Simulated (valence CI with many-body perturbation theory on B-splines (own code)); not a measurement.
**Ac LXXVI: calculated level list**

Computed by configuration interaction combined with many-body perturbation theory (CI+MBPT): four valence electrons over a frozen Dirac-Fock core [Ne], radial functions for each j: 11 s, 11 p, 10 d, 8 f, 5 g, 2 h, with the one-electron correlation potential Σ1 (screened to all orders), the two-electron term Σ2, the three-electron term Σ3, Breit, model QED; selected single and double excitations, second order for the rest, scaled by the run's own slope (own B-spline code, finite nucleus).

The last digits are not significant, and no measured levels were compared; by estimate large intervals hold to a few tenths of a per cent, small ones and those within an open d or f shell to about a per cent. Among the levels kept, up to 590 cm⁻¹ of a level comes from second order outside the variational space, and about a tenth of that is noise between levels of different J, which matters for small intervals.

Levels 91 to 135 of 165, with energies above the lowest level, (3s^2 3p1/2^2) J=0. "Leading %" is the weight of the configuration and term that name the level; weights of strongly mixed levels are sums over their largest components and can fall short. In the jj column 3d3/2^4 stands for four electrons in 3d with j = 3/2.

| No. | Configuration | Term | J | E (× 10³ cm⁻¹) | Leading % | g | Leading jj |
| --- | --- | --- | --- | --- | --- | --- | --- |
| 91 | 3s3p3d² | ¹D° | 2 | 22292 | 24 | 1.018 | 3s 3p1/2 3d3/2 3d5/2 (97 %) |
| 92 | 3s3p3d² | ³D° | 1 | 22355 | 51 | 0.986 | 3s 3p1/2 3d3/2 3d5/2 (96 %) |
| 93 | 3s3p3d² | ³P° | 0 | 22387 | 48 |  | 3s 3p1/2 3d3/2 3d5/2 (96 %) |
| 94 | 3s²3d² | ¹S | 0 | 22449 | 64 |  | 3s^2 3d5/2^2 (97 %) |
| 95 | 3s3p3d² | ³D° | 3 | 22468 | 23 | 1.241 | 3s 3p1/2 3d3/2 3d5/2 (86 %) |
| 96 | 3s3p3d² | ³P° | 2 | 22490 | 22 | 1.317 | 3s 3p1/2 3d3/2 3d5/2 (99 %) |
| 97 | 3s3p3d² | ³F° | 4 | 22536 | 43 | 1.217 | 3s 3p1/2 3d3/2 3d5/2 (88 %) |
| 98 | 3p²3d² | ³F | 2 | 22567 | 41 | 0.758 | 3p1/2^2 3d3/2^2 (99 %) |
| 99 | 3s3p3d² | ³D° | 2 | 22643 | 20 | 1.171 | 3s 3p1/2 3d3/2 3d5/2 (88 %) |
| 100 | 3s3p3d² | ³G° | 3 | 22652 | 29 | 0.999 | 3s 3p1/2 3d3/2 3d5/2 (91 %) |
| 101 | 3s3p3d² | ¹P° | 1 | 22750 | 14 | 1.089 | 3s 3p1/2 3d3/2 3d5/2 (80 %) |
| 102 | 3p²3d² | ³P | 0 | 22833 | 59 |  | 3p1/2^2 3d3/2^2 (99 %) |
| 103 | 3s3p³ | ³P° | 2 | 23244 | 50 | 1.455 | 3s 3p3/2^3 (99 %) |
| 104 | 3s3p³ | ¹P° | 1 | 23605 | 35 | 1.167 | 3s 3p3/2^3 (99 %) |
| 105 | 3s3p3d² | ⁵D° | 4 | 23658 | 33 | 1.283 | 3s 3p1/2 3d5/2^2 (98 %) |
| 106 | 3s3p3d² | ³D° | 2 | 23802 | 25 | 1.339 | 3s 3p1/2 3d5/2^2 (99 %) |
| 107 | 3s3p3d² | ³G° | 5 | 23823 | 38 | 1.197 | 3s 3p1/2 3d5/2^2 (99 %) |
| 108 | 3s3p3d² | ³D° | 3 | 23962 | 29 | 1.214 | 3s 3p1/2 3d5/2^2 (99 %) |
| 109 | 3s3p3d² | ³G° | 4 | 23985 | 29 | 1.059 | 3s 3p1/2 3d5/2^2 (98 %) |
| 110 | 3s3p3d² | ³D° | 3 | 24015 | 36 | 1.145 | 3s 3p1/2 3d5/2^2 (95 %) |
| 111 | 3s3p3d² | ³F° | 2 | 24061 | 25 | 1.060 | 3s 3p1/2 3d5/2^2 (97 %) |
| 112 | 3s3p3d² | ³P° | 1 | 24074 | 31 | 1.178 | 3s 3p1/2 3d5/2^2 (97 %) |
| 113 | 3s3p3d² | ³P° | 0 | 24098 | 76 |  | 3s 3p1/2 3d5/2^2 (99 %) |
| 114 | 3p²3d² | ³F | 3 | 24217 | 33 | 1.064 | 3p1/2^2 3d3/2 3d5/2 (99 %) |
| 115 | 3s3p3d² | ³P° | 1 | 24282 | 48 | 1.287 | 3s 3p1/2 3d5/2^2 (97 %) |
| 116 | 3p²3d² | ³P | 2 | 24333 | 23 | 1.156 | 3p1/2^2 3d3/2 3d5/2 (99 %) |
| 117 | 3p²3d² | ¹G | 4 | 24374 | 26 | 1.041 | 3p1/2^2 3d3/2 3d5/2 (99 %) |
| 118 | 3p²3d² | ³P | 1 | 24392 | 38 | 1.491 | 3p1/2^2 3d3/2 3d5/2 (99 %) |
| 119 | 3p⁴ | ¹D | 2 | 25210 | 29 | 1.240 | 3s 3p3/2^2 3d3/2 (55 %) |
| 120 | 3p⁴ | ³P | 1 | 25289 | 63 | 1.575 | 3p1/2 3p3/2^3 (63 %) |
| 121 | 3s3p²3d | ⁵P | 1 | 25412 | 28 | 1.618 | 3s 3p3/2^2 3d3/2 (79 %) |
| 122 | 3s3p²3d | ⁵D | 3 | 25417 | 24 | 1.269 | 3s 3p3/2^2 3d3/2 (98 %) |
| 123 | 3p⁴ | ¹D | 2 | 25456 | 21 | 1.241 | 3s 3p3/2^2 3d3/2 (66 %) |
| 124 | 3s3p²3d | ³F | 4 | 25477 | 43 | 1.199 | 3s 3p3/2^2 3d3/2 (99 %) |
| 125 | 3s3p²3d | ³D | 1 | 25749 | 58 | 0.650 | 3s 3p3/2^2 3d3/2 (95 %) |
| 126 | 3s3p²3d | ³D | 2 | 25880 | 49 | 1.105 | 3s 3p3/2^2 3d3/2 (96 %) |
| 127 | 3s3p²3d | ³P | 0 | 25884 | 81 |  | 3s 3p3/2^2 3d3/2 (96 %) |
| 128 | 3s3p²3d | ³F | 3 | 25889 | 33 | 0.990 | 3s 3p3/2^2 3d3/2 (98 %) |
| 129 | 3p²3d² | ³F | 4 | 25956 | 32 | 1.172 | 3p1/2^2 3d5/2^2 (99 %) |
| 130 | 3s3p²3d | ³D | 1 | 25983 | 50 | 0.990 | 3s 3p3/2^2 3d3/2 (88 %) |
| 131 | 3s3p²3d | ³F | 2 | 26031 | 26 | 1.033 | 3s 3p3/2^2 3d3/2 (79 %) |
| 132 | 3p²3d² | ³P | 2 | 26062 | 22 | 1.191 | 3p1/2^2 3d5/2^2 (99 %) |
| 133 | 3p²3d² | ³P | 0 | 26333 | 62 |  | 3p1/2^2 3d5/2^2 (98 %) |
| 134 | 3s3p²3d | ⁵F | 5 | 26706 | 63 | 1.306 | 3s 3p3/2^2 3d5/2 (100 %) |
| 135 | 3s3p²3d | ³F | 4 | 26742 | 51 | 1.310 | 3s 3p3/2^2 3d5/2 (99 %) |

The run behind this took 2.2 min of wall time on one thread of Intel Xeon Platinum 8488C (Sapphire Rapids). The host was shared, so the time is rough.
